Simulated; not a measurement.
Molecule: Zn₂ (charge 0, singlet). SMILES: [Zn].[Zn]
Coordinates optimised at B3LYP-D3(BJ)/def2-TZVP:
```
Zn
Zn 1 3.4198
```
Charge 0, spin multiplicity 1.

Property: vertical ionisation energy (to the doublet state of charge +1; each state is the SCF solution reached for its spin; the UHF <S^2> is 0.90 for the doublet (pure: 0.75)), in eV. Valence correlation only, unless marked. Open shells are spin-unrestricted. No spin-orbit coupling. The frozen core is the preceding noble-gas configuration, with the filled d and f shells of earlier blocks. Non-relativistic. 

```tsv
level	program	vertical ionisation energy (eV)
SVWN5/def2-TZVPD	unnamed code	8.27
PBE/def2-TZVPD	unnamed code	7.97
r2SCAN/def2-TZVPD	unnamed code	7.89
B3LYP/def2-TZVPD	unnamed code	8.05
PBE0/def2-TZVPD	unnamed code	7.81
BHLYP/def2-TZVPD	unnamed code	7.74
CAM-B3LYP/def2-TZVPD	unnamed code	8.09
wB97M-V/def2-TZVPD	unnamed code	8.03
wB97X-V/def2-TZVPD	unnamed code	7.91
CCSD/def2-SVPD	unnamed code	7.57
CCSD/def2-TZVPPD	unnamed code	7.90
CCSD(T)/def2-SVPD	unnamed code	7.62
CCSD(T)/def2-TZVPPD	unnamed code	8.00
```
